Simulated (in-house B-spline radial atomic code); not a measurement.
Successive ionisation energies of polonium; each step leads to the configuration of the next row (after the last: [Xe] 4f14 5d8). Dirac energy differences include first-order Breit, QED and recoil terms. NIST's values go from ground level to ground level; the uncertainty of those that are theory runs from under 0.1 % in few-electron ions to several per cent in heavy many-electron ones. Computed with a radial B-spline atomic code at the basis-set limit: Dirac-Hartree-Fock, average of the configuration, finite nuclei.

| ion | configuration | ionisation energy (eV) | tabulated value (eV) | tabulated kind | computed minus tabulated (eV) | highest orbital | largest mean radius (bohr) |
| --- | --- | --- | --- | --- | --- | --- | --- |
| Po | [Xe] 4f14 5d10 6s2 6p4 | 8.58 | 8.41807 | measured | 0.16 | 6p3/2 | 2.9395 |
| Po+ | [Xe] 4f14 5d10 6s2 6p3 | 16.45 | 19.3 | semi-empirical | -2.85 | 6p3/2 | 2.7236 |
| Po2+ | [Xe] 4f14 5d10 6s2 6p2 | 25.07 | 27.3 | semi-empirical | -2.23 | 6p3/2 | 2.5704 |
| Po3+ | [Xe] 4f14 5d10 6s2 6p1 | 34.32 | 36 | tabulated theory | -1.68 | 6p3/2 | 2.451 |
| Po4+ | [Xe] 4f14 5d10 6s2 | 56.60 | 57 | tabulated theory | -0.40 | 6s1/2 | 1.9188 |
| Po5+ | [Xe] 4f14 5d10 6s1 | ? | ? | tabulated theory | ? | ? | ? |
| Po6+ | [Xe] 4f14 5d10 | ? | ? | tabulated theory | ? | ? | ? |
| Po7+ | [Xe] 4f14 5d9 | 128.23 | 125 | tabulated theory | 3.23 | 5d5/2 | 1.1189 |

(1) Fill in the row of Po5+.

(2) Fill in the row of Po6+.

(3) Where is the largest jump?

Where a p, d or f electron is removed, the computed value is a mean over both j, so part of the spin-orbit splitting enters the gap to the tabulated one, beside averaging over terms, missing correlation and the tabulated value's own uncertainty.

## Answers

(1) ionisation energy (eV): 69.05; tabulated value (eV): 69.1; computed minus tabulated (eV): -0.05; highest orbital: 6s1/2; largest mean radius (bohr): 1.8661.

(2) ionisation energy (eV): 109.23; tabulated value (eV): 108; computed minus tabulated (eV): 1.23; highest orbital: 5d5/2; largest mean radius (bohr): 1.1431.

(3) From Po to Po+, by a factor of 1.92 (8.5756 to 16.448 eV); the highest orbital goes from 6p3/2 to 6p3/2.

Timing: 9 timed runs behind this took 1.3 to 2.3 s of wall time each (median 1.8 s), on one thread (processor not recorded).
